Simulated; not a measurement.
Species: Ce XX. Configuration: [Kr] 4d1 5s2 (not the ground configuration). Calculated with a radial shooting solver on a logarithmic mesh with Libxc functionals: scalar-relativistic Kohn-Sham, B86b exchange with PBE correlation, spin-polarised, spherical densities, finite nucleus; open shells are filled with parallel spins first (spin-orbit coupling, left out, can overturn this in heavy ions); Fermi nuclear charge, rms radius 4.8771 fm.

Local quantities along the radius. ELF = 1/(1 + alpha^2) is the electron localisation function; alpha = (tau - tau_W)/tau_unif compares the Pauli kinetic energy density with that of the uniform gas (summed over spins); r v_xc is r times the local exchange-correlation potential of spin up (hartree bohr); s = |grad rho|/(2 (3 pi^2)^(1/3) rho^(4/3)) is the reduced gradient. tau is taken from the large components.

r (bohr)    ELF    alpha   r v_xc       s
0.001124  0.999  0.02400  -0.1176  0.7663
0.001463  0.999  0.02453  -0.1312  0.6824
0.00189   0.999  0.02568  -0.1493  0.6220
0.002461  0.999  0.02773  -0.1735  0.5777
0.003205  0.999  0.03107  -0.2040  0.5489
0.004173  0.999  0.03642  -0.2410  0.5340
0.005434  0.998  0.04510  -0.2845  0.5323
0.007019  0.997  0.05923  -0.3319  0.5435
0.00914   0.993  0.08522  -0.3840  0.5692
0.0119    0.982   0.1357  -0.4354  0.6105
0.0155    0.945   0.2424  -0.4806  0.6652
0.02018   0.814   0.4788  -0.5142  0.7162
0.02607   0.537   0.9286  -0.5353  0.7068
0.03394   0.333    1.415  -0.5533  0.5506
0.0442    0.395    1.239  -0.6242  0.3365
0.05755   0.635   0.7581  -0.7649  0.2878
0.07434   0.755   0.5693  -0.8709  0.3801
0.0968    0.639   0.7519  -0.9001  0.5070
0.126     0.344    1.383  -0.8717  0.4620
0.1641    0.414    1.190  -0.9784  0.2225
0.2137    0.722   0.6210   -1.185  0.2754
0.2761    0.745   0.5856   -1.196  0.5157
0.3595    0.342    1.387   -1.008  0.7296
0.4681    0.302    1.522  -0.9770  0.3848
0.6095    0.716   0.6295   -1.141  0.5215
0.7936    0.394    1.240  -0.9560  0.9478
1.025     0.200    1.998  -0.7917   1.036
1.335     0.662   0.7148  -0.6336   1.761
1.738     0.927   0.2799  -0.4804   4.979
2.263     0.943   0.2459  -0.2552   20.42

On this mesh the ELF has minima near r = 0.039, 0.14, 0.41, 1.0 bohr, which separate the shells, and maxima near 0.074 (0.76), 0.24 (0.77), 0.61 (0.72), 2.0 (0.95).

Run time: the run behind this took 0.18 s (wall time) on one thread (processor not recorded).
